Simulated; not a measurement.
Coupled-cluster diagnostics for InMe2(NH2) (C₂H₈InN).

Geometry of the singlet (r2SCAN-D4/def2-SVP):

```xyz
12

In   -0.0461   -0.0351    0.0160
C     1.8681   -0.6336    0.8304
H     1.8050   -1.6523    1.2400
H     2.1640    0.0532    1.6386
H     2.6501   -0.6056    0.0569
C    -0.6340    1.6422   -1.2197
H    -1.7287    1.7491   -1.2201
H    -0.2975    1.4770   -2.2553
H    -0.1817    2.5783   -0.8598
N    -1.5765   -1.2835    0.5031
H    -1.4796   -2.1330    1.0511
H    -2.5431   -1.1567    0.2188
```

In the def2 sets In takes a core potential; there is no spin–orbit coupling. Correlated methods freeze 7 core orbitals; core or outer-core shells of In are correlated, in sets that lack core-valence functions.

Estimate the CCSD(T) correlation energy, the shares of MP2 and (T), T1 and the reference's ⟨S²⟩ for: charge 0, singlet, own geometry in def2-TZVP; and the rough time on 4 threads of Arm Neoverse V2 on a shared host.


```
                          state      basis  correlation (eV)  MP2 share (%)  (T) share (%)     T1  ⟨S²⟩ (pure)  wall time
charge 0, singlet, own geometry  def2-TZVP           -25.006           93.1            3.5  0.013  0.00 (0.00)       80 s
```
Customary marks for T1 are 0.02 (closed shells), 0.045 (open shells) and about 0.05 (3d metals). T1 stays under 0.02 throughout.
